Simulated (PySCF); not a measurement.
Start geometry of W(NCMe)(CO)5, `CC#[N]->[W](<-[C-]#[O+])(<-[C-]#[O+])(<-[C-]#[O+])(<-[C-]#[O+])<-[C-]#[O+]` from a GFN2-xTB structure with every atom displaced at random (by about 0.03 Å) (Å):
```
atom  x, y, z in Å
W1     0.0565   -0.0754   -1.1392
N2    -0.0220   -0.0134    0.9276
C3    -0.0613   -0.0105    2.0574
C4     0.1049   -0.0011    3.5051
H5    -0.7293   -0.7525    3.8527
H6    -0.2678    0.9972    3.8807
H7     1.0257   -0.2834    3.8795
C8     0.0390    0.0177   -3.1513
O9    -0.0141    0.0188   -4.2216
C10    1.9896   -0.0152   -1.1413
O11    3.1091   -0.0186   -1.2176
C12   -1.9901    0.0194   -1.1471
O13   -3.2306    0.0603   -1.2651
C14   -0.0368    2.0120   -1.1456
O15    0.0155    3.1097   -1.2328
C16   -0.0125   -1.9592   -1.1429
O17   -0.0044   -3.1065   -1.2380
```

**Question.** What comes out of this run: PySCF 2.14.0, PBE0-D3(BJ)/def2-SVP geometry optimisation, gas phase, def2 core potentials past Kr?

**Answer.** 
```
atom  x, y, z in Å
W1    -0.0026    0.0028   -1.1922
N2     0.0016   -0.0027    0.9852
C3     0.0022   -0.0052    2.1415
C4     0.0009   -0.0079    3.5886
H5    -0.7306   -0.7384    3.9646
H6    -0.2657    0.9895    3.9682
H7     0.9980   -0.2771    3.9671
C8    -0.0067    0.0057   -3.2011
O9    -0.0090    0.0058   -4.3518
C10    2.0618   -0.0093   -1.2134
O11    3.2066   -0.0154   -1.2544
C12   -2.0668    0.0162   -1.2068
O13   -3.2118    0.0236   -1.2427
C14    0.0098    2.0673   -1.2040
O15    0.0156    3.2123   -1.2350
C16   -0.0138   -2.0614   -1.2087
O17   -0.0183   -3.2064   -1.2446
```

The energy falls by 206.1 kJ/mol over 9 energy and gradient evaluations, the largest force component goes from 0.2221 to 2.7e-04 Eh/bohr, and the atoms move by 0.101 Å rms after alignment. The bond that changes most is W1–C16 (ends: tungsten bonded to 5 C and N; carbon bonded to O and W), which lengthens by 0.179 Å. Bonds longer at the end by more than 0.005 Å: 9 of 16; shorter: 7. Among the angles that change most is N2–C3–C4, from 171.5° to 179.9°. Rotational constants go from 612.7, 453.9, 447.4 to 583.1, 426.7, 426.5 MHz. The orientation of the end geometry is arbitrary; only internal coordinates are fixed.

The run used 229 basis functions and 79 SCF cycles in all.

Stationary, but not proved a minimum.

The PBE0-D3(BJ)/def2-SVP geometry optimisation behind this (17 atoms in its input) took 8.7 min of wall time on 2 threads of Intel Xeon at 2.5 GHz, with a peak memory of 1.4 GiB. The host was shared with other jobs, which can slow a run.
